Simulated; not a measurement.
## Molecular dynamics, step by step

CH6BF2N, singlet, PBE0-D4/def2-SVP. Settings (timestep in fs, temperature in K; T counts 27 degrees of freedom):

```yaml
hamiltonian: {xc: pbe0, dispersion: d4}
md: {n_steps: 80, timestep: 0.5, temperature: 300, ensemble: nve, seed: 821, initial_velocities: maxwell_boltzmann}
```

Start, the saddle point found with PBE0-D4 in triple zeta (not stationary at another level):

B1  (-0.293, 0.386, -0.609)
N2  (1.258, 0.267, -0.617)
F3  (-0.884, -0.328, -1.600)
F4  (-0.726, 1.658, -0.417)
H5  (0.566, -0.274, 0.382)
C6  (-0.668, -0.518, 0.959)
H7  (1.778, 1.119, -0.472)
H8  (1.663, -0.320, -1.332)
H9  (-1.726, -0.328, 0.776)
H10  (-0.544, -1.602, 1.008)
H11  (-0.425, -0.061, 1.922)
(Å)

| step | time (fs) | potential energy less the start (meV) | kinetic energy (meV) | T (K) |
| --- | --- | --- | --- | --- |
| 0 | 0.00 | 0.0 | 349.0 | 300 |
| 5 | 2.50 | 79.8 | 271.3 | 233 |
| 10 | 5.00 | 29.7 | 320.5 | 276 |
| 15 | 7.50 | -136.9 | 488.5 | 420 |
| 20 | 10.00 | -641.9 | 991.2 | 852 |
| 25 | 12.50 | -1237.4 | 1584.5 | 1362 |
| 30 | 15.00 | -1260.4 | 1609.2 | 1383 |
| 35 | 17.50 | -1064.6 | 1413.8 | 1215 |
| 40 | 20.00 | -1005.8 | 1353.3 | 1163 |
| 45 | 22.50 | -731.2 | 1081.9 | 930 |
| 50 | 25.00 | -701.7 | 1050.6 | 903 |
| 55 | 27.50 | -638.5 | 988.3 | 850 |
| 60 | 30.00 | -715.9 | 1063.6 | 914 |
| 65 | 32.50 | -734.2 | 1081.5 | 930 |
| 70 | 35.00 | -528.2 | 878.6 | 755 |
| 75 | 37.50 | -395.8 | 744.6 | 640 |
| 80 | 40.00 | -236.3 | 587.5 | 505 |

Step 20, positions (Å) and forces (eV/Å):

```
atom       x       y       z      Fx      Fy      Fz
  B1  -0.339   0.371  -0.550  -1.290  -1.400   2.132
  N2   1.295   0.271  -0.592  -0.467   2.134  -0.104
  F3  -0.914  -0.310  -1.550  -0.002  -0.523  -1.455
  F4  -0.701   1.654  -0.466  -0.026   1.485  -0.015
  H5   0.969  -0.208   0.244   1.507  -0.677   1.143
  C6  -0.699  -0.527   0.901   0.000   0.868  -1.244
  H7   1.725   1.202  -0.495  -0.159  -0.653   0.232
  H8   1.688  -0.260  -1.322   0.614  -1.045  -1.034
  H9  -1.785  -0.545   0.804  -0.431  -0.196   0.160
 H10  -0.357  -1.566   0.877   0.044  -0.364  -0.089
 H11  -0.479  -0.134   1.894   0.210   0.371   0.274
```

Step 45, positions (Å) and forces (eV/Å):

| atom | x | y | z | Fx | Fy | Fz |
| --- | --- | --- | --- | --- | --- | --- |
| B1 | -0.482 | 0.279 | -0.365 | -0.368 | 2.889 | -4.585 |
| N2 | 1.361 | 0.260 | -0.522 | -0.689 | 2.699 | -3.689 |
| F3 | -0.942 | -0.313 | -1.558 | 0.936 | 0.379 | 0.614 |
| F4 | -0.666 | 1.703 | -0.518 | 0.431 | -1.865 | 0.792 |
| H5 | 2.163 | -0.025 | -0.079 | 2.163 | -1.756 | 2.920 |
| C6 | -0.769 | -0.532 | 0.816 | -0.262 | -1.331 | 3.301 |
| H7 | 1.663 | 1.255 | -0.671 | -1.041 | -0.489 | 0.259 |
| H8 | 1.640 | -0.085 | -1.458 | -0.974 | -0.160 | -0.009 |
| H9 | -1.803 | -0.853 | 0.966 | -0.262 | 0.180 | -0.111 |
| H10 | -0.177 | -1.436 | 0.676 | 0.100 | -0.482 | 0.159 |
| H11 | -0.408 | -0.045 | 1.728 | -0.034 | -0.063 | 0.350 |

Step 75, positions (Å) and forces (eV/Å):

```tsv
atom	x	y	z	Fx	Fy	Fz
B1	-0.727	0.344	-0.437	0.686	-1.807	2.606
N2	1.529	0.325	-0.587	2.676	-0.666	2.235
F3	-0.912	-0.295	-1.577	-0.325	-0.184	-0.808
F4	-0.601	1.662	-0.529	-0.760	0.468	0.242
H5	2.474	0.022	-0.198	-1.984	0.353	-0.628
C6	-0.844	-0.596	0.944	-0.313	0.316	-0.728
H7	1.412	1.332	-0.407	-0.096	-0.875	-1.421
H8	1.236	-0.301	-1.328	0.104	1.166	-0.646
H9	-1.875	-0.987	1.132	0.244	0.428	-0.221
H10	-0.254	-1.547	0.788	-0.222	0.948	0.049
H11	-0.521	-0.117	1.902	-0.010	-0.147	-0.680
```

Last step (80):

```
11
angstrom
B -0.7668 0.3256 -0.4099
N 1.5583 0.3349 -0.6042
F -0.9069 -0.2924 -1.5889
F -0.5945 1.6580 -0.5287
H 2.3873 0.0427 -0.2532
C -0.8535 -0.5872 0.9519
H 1.4576 1.3335 -0.3922
H 1.2831 -0.2868 -1.2930
H -1.8602 -0.9892 1.1513
H -0.3147 -1.5538 0.8332
H -0.5660 -0.1536 1.9176
```

The run took about 87 s on 4 CPU threads of an Arm Neoverse V2 (shared host).
